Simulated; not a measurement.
An input meant for `CCC(Cl)CC(Cl)CC(Cl)CC(Cl)CC(Cl)CC(Cl)CC(C)Cl` (charge 0, singlet; atoms displaced at random, 0.15 Å in each coordinate).

```yaml
crystal:
  periodic: [false, false, false]
  atoms:
    - {symbol: C, position_ang: [6.108050, -1.073375, 2.484199]}
    - {symbol: C, position_ang: [5.845623, 0.199443, 2.010806]}
    - {symbol: C, position_ang: [5.495388, 0.086309, 0.238292]}
    - {symbol: Cl, position_ang: [4.614939, -1.464328, -0.392638]}
    - {symbol: C, position_ang: [5.328365, 1.391843, -0.642141]}
    - {symbol: C, position_ang: [3.897464, 1.754190, -0.294262]}
    - {symbol: Cl, position_ang: [3.689124, 2.561332, 1.008345]}
    - {symbol: C, position_ang: [2.372330, 0.982500, -0.342226]}
    - {symbol: C, position_ang: [2.355144, 0.385458, -1.740900]}
    - {symbol: Cl, position_ang: [2.312632, 1.653900, -3.271234]}
    - {symbol: C, position_ang: [1.174740, -0.845398, -1.955831]}
    - {symbol: C, position_ang: [-0.180670, 0.171723, -1.253532]}
    - {symbol: Cl, position_ang: [-0.889175, 1.703085, -2.082840]}
    - {symbol: C, position_ang: [-1.515808, -0.996015, -1.518132]}
    - {symbol: C, position_ang: [-2.446603, -0.916995, -0.488631]}
    - {symbol: Cl, position_ang: [-3.051689, -2.422902, -0.109258]}
    - {symbol: C, position_ang: [-3.404794, -0.082997, -1.176909]}
    - {symbol: C, position_ang: [-4.234237, 0.704683, 0.027561]}
    - {symbol: Cl, position_ang: [-3.973839, 1.403927, 1.324213]}
    - {symbol: C, position_ang: [-5.433336, -0.412256, 0.801394]}
    - {symbol: C, position_ang: [-6.699431, -0.062004, 1.326325]}
    - {symbol: C, position_ang: [-7.612725, -1.001793, 2.250013]}
    - {symbol: Cl, position_ang: [-7.603506, 1.151393, 0.320907]}
    - {symbol: H, position_ang: [7.489404, -1.277802, 2.061560]}
    - {symbol: H, position_ang: [5.571743, -2.204794, 2.158442]}
    - {symbol: H, position_ang: [5.930898, -0.739913, 3.527627]}
    - {symbol: H, position_ang: [4.440491, 0.193388, 2.006291]}
    - {symbol: H, position_ang: [6.107791, 0.968580, 2.003004]}
    - {symbol: H, position_ang: [6.616066, -0.388570, 0.050540]}
    - {symbol: H, position_ang: [5.159206, 0.840269, -1.684629]}
    - {symbol: H, position_ang: [5.994851, 2.161375, -0.358729]}
    - {symbol: H, position_ang: [3.848380, 2.563324, -1.212532]}
    - {symbol: H, position_ang: [1.736158, 1.825763, -0.439979]}
    - {symbol: H, position_ang: [2.297276, 0.350268, 0.437022]}
    - {symbol: H, position_ang: [3.333107, -0.443550, -1.959215]}
    - {symbol: H, position_ang: [1.224562, -0.718164, -3.053581]}
    - {symbol: H, position_ang: [1.710821, -1.311095, -1.512767]}
    - {symbol: H, position_ang: [0.262964, 0.073717, -0.363467]}
    - {symbol: H, position_ang: [-0.549913, -2.172995, -0.903949]}
    - {symbol: H, position_ang: [-1.387776, -1.257473, -2.271832]}
    - {symbol: H, position_ang: [-1.999361, -0.544185, 0.545701]}
    - {symbol: H, position_ang: [-3.271321, 0.605311, -1.366180]}
    - {symbol: H, position_ang: [-4.105470, -0.293014, -1.836708]}
    - {symbol: H, position_ang: [-5.235692, 1.290433, -0.578438]}
    - {symbol: H, position_ang: [-5.763315, -1.023540, -0.141493]}
    - {symbol: H, position_ang: [-5.009234, -1.120479, 1.229356]}
    - {symbol: H, position_ang: [-6.319318, 1.062841, 1.935847]}
    - {symbol: H, position_ang: [-8.067604, -1.605656, 1.608072]}
    - {symbol: H, position_ang: [-8.375920, -0.213531, 2.757656]}
    - {symbol: H, position_ang: [-6.912967, -1.584314, 2.765248]}
basis:
  gaussian: {orbitals: "6-31G*", fitting: {mean_field: def2-universal-jkfit}}
total_charge: -1
magnetization: {spin_polarized: true, initial_magnetization: 9}
hamiltonian: {xc: {name: CAM-B3LYP}}
accuracy: high
scf: {omitted_lower_state_checks: [starts]}
```

```sh
$ dft run in.yaml --threads 2 --pin off --events-out ev --progress --plain --max-ram 32768MiB --backend cuda --devices 0, --max-vram 18GiB
```

It prints (some lines left out):

```
Functional definition: CAM-B3LYP
2582 factors; integrals over basis functions are off by at most 9.0e-2 eV
2582 factors; integrals over basis functions are off by at most 5.7e-8 eV
mean field evaluation 1: about -104603.9323 eV, gradient 5.6e1 eV
mean field evaluation 2: about -104563.3811 eV, gradient 9.4e1 eV
mean field evaluation 4: about -104619.6626 eV, gradient 1.9e1 eV
mean field evaluation 8: about -104622.6325 eV, gradient 1.4e0 eV
mean field evaluation 16: about -104623.0098 eV, gradient 1.4e-1 eV
mean field evaluation 32: about -104623.0124 eV, gradient 1.1e-3 eV
mean field evaluation 64: about -104623.0124 eV, gradient 2.4e-7 eV
mean field -104623.01236811 eV, -3844.8247885031 hartree, gradient 7.1e-8 eV, S^2 24.784225; 0 other end points of the search recorded, 0 dependent functions left out
reference -104623.01241369 eV, -3844.8247901782 hartree; 126, 117 occupied and 301, 310 virtual orbitals, 2582 factors
Total energy: -104623.01241369 eV, -3844.8247901782 hartree
Checks for a lower state left out: starts
```

What is wrong with this run?

The spin is set far too high (9 unpaired electrons typed, 0 in the singlet as meant). Self-consistency was reached. The result belongs to that input, not to the species as meant. The highest occupied level of an anion often lies above zero with these methods, and sets without diffuse functions describe the outer electron poorly.

Timing: the run behind this (50 atoms in its input) took 26 s (wall time) on one NVIDIA H100 GPU, with 2 threads of AMD EPYC 7R13. The host and GPU were shared, so the time is rough. The program was a development build.
